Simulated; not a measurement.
The numbers below are computed, except where a source is named.
Q: Species: Th15+. Configuration: [Xe] 4f14 5d7 (the NIST ground configuration). Code: a radial shooting solver on a logarithmic mesh with Libxc functionals. Model: scalar-relativistic Kohn-Sham, BLYP, spin-polarised, spherical densities, finite nucleus; open shells are filled with parallel spins first (spin-orbit coupling, left out, can overturn this in heavy ions); Fermi nuclear charge, rms radius 5.7848 fm. Some entries of the table are withheld. Estimate them.

| orbital | occ. | eigenvalue (hartree) | r(max) (bohr) | <r> (bohr) |
|---|---|---|---|---|
| 1s up | 1 | -4049.272 | 0.008453 | 0.01410 |
| 1s down | 1 | -4049.272 | 0.008453 | 0.01410 |
| 2s up | 1 | -758.9154 | 0.04996 | 0.05923 |
| 2s down | 1 | -758.8913 | 0.04996 | 0.05923 |
| 2p up | 3 | -637.1816 | 0.04242 | 0.05486 |
| 2p down | 3 | -637.1611 | 0.04242 | 0.05486 |
| 3s up | 1 | -197.3913 | 0.1412 | 0.1527 |
| 3s down | 1 | -197.3810 | 0.1412 | 0.1527 |
| 3p up | 3 | -163.3785 | 0.1434 | 0.1565 |
| 3p down | 3 | -163.3671 | 0.1434 | 0.1564 |
| 3d up | 5 | -132.7704 | 0.1171 | 0.1422 |
| 3d down | 5 | -132.7521 | 0.1171 | 0.1422 |
| 4s up | 1 | -56.69012 | 0.3147 | 0.3314 |
| 4s down | 1 | -56.66742 | 0.3148 | 0.3315 |
| 4p up | 3 | -45.54444 | 0.3352 | 0.3559 |
| 4p down | 3 | -45.52320 | 0.3353 | 0.3558 |
| 4d up | 5 | -33.96016 | 0.3385 | 0.3696 |
| 4d down | 5 | -33.93520 | 0.3385 | 0.3695 |
| 4f up | 7 | -21.56141 | 0.2953 | 0.3678 |
| 4f down | 7 | -21.53379 | 0.2953 | 0.3674 |
| 5s up | 1 | -19.53738 | 0.6550 | 0.6855 |
| 5s down | 1 | -19.42497 | 0.6536 | 0.6841 |
| 5p up | 3 | -16.01473 | 0.7226 | (1) |
| 5p down | 3 | -15.88643 | 0.7212 | (2) |
| 5d up | 5 | (3) | 0.8070 | 0.8624 |
| 5d down | 2 | (4) | 0.8059 | 0.8630 |

A: 
(1) 5p up <r> (bohr): 0.7606
(2) 5p down <r> (bohr): 0.7596
(3) 5d up eigenvalue (hartree): -12.12153
(4) 5d down eigenvalue (hartree): -11.98774

Time and hardware: the run behind this took 0.29 s (wall time) on one thread (processor not recorded).
